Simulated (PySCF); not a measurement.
Removing the step error of a finite difference

System: CH₅BO₃, singlet, geometry from GFN2-xTB. Level: PBE0/6-31G*, polarisability (PySCF). Sums are taken with unrounded values, so a last digit can differ.

Second differences of the energy in a field along z gave a polarisability along z of 39.253 bohr³ at step 0.005 and 39.354 bohr³ at step 0.02 (atomic units).

Task: Extrapolate to zero step.

Result: The leading error of a symmetric difference goes as h², so A(h) = A0 + c h². Then c = (39.354 - (39.253))/(0.02² - 0.005²) = 268 (atomic units) and A0 = 39.253 - c × 0.005² = 39.246 bohr³. The analytic value from the same program and level is 39.246 bohr³: the smaller step missed it by 0.007, the extrapolation by 0.000.
